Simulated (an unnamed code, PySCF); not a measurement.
This unnamed-code input computes a CAM-B3LYP/def2-TZVPD energy of SiH₂Cl₂ in a triplet state, at a geometry far from the tetrahedral one of its singlet ground state:

Unnamed-code input:
```yaml
crystal:
  periodic: [false, false, false]
  atoms:
    - {symbol: Si, position_ang: [-0.11768637, -0.23258415, -0.42092870]}
    - {symbol: Cl, position_ang: [2.20991103, 0.08069754, 0.41486555]}
    - {symbol: Cl, position_ang: [-2.14588497, 0.04289548, 0.01045670]}
    - {symbol: H, position_ang: [0.45605235, 0.93973109, 0.48026969]}
    - {symbol: H, position_ang: [0.10311367, 0.21536551, -1.81774620]}
basis:
  gaussian:
    orbitals: def2-TZVPD
hamiltonian:
  xc: {name: CAM-B3LYP}
magnetization: {spin_polarized: true, initial_magnetization: 2}
output: {forces: true}
```

**Question.** Write the same calculation for PySCF and say what it gives.

**Answer.** 
```python
from pyscf import gto, scf, dft

mol = gto.M(
    atom='''
    Si   -0.11768637   -0.23258415   -0.42092870
    Cl    2.20991103    0.08069754    0.41486555
    Cl   -2.14588497    0.04289548    0.01045670
    H     0.45605235    0.93973109    0.48026969
    H     0.10311367    0.21536551   -1.81774620
    ''',
    basis='def2-tzvpd',
    charge=0,
    spin=2,
    verbose=4,
)

mf = dft.UKS(mol, xc='camb3lyp').density_fit(auxbasis='def2-universal-jkfit')
mf.grids.level = 3
mf.conv_tol = 1e-9
mf.max_cycle = 100
mf.max_memory = 1500
mf.kernel()
if not mf.converged:
    mf = mf.newton()
    mf.kernel(mf.make_rdm1())
for _ in range(2):
    mo, _, stable, _ = mf.stability(return_status=True)
    if stable:
        break
    mf.kernel(mf.make_rdm1(mo, mf.mo_occ))
mf.analyze()
```
It gives -1211.10094 Eh, and the unnamed code -1211.10089 Eh, a difference of 0.05 mEh, from the treatment of integrals and grids.
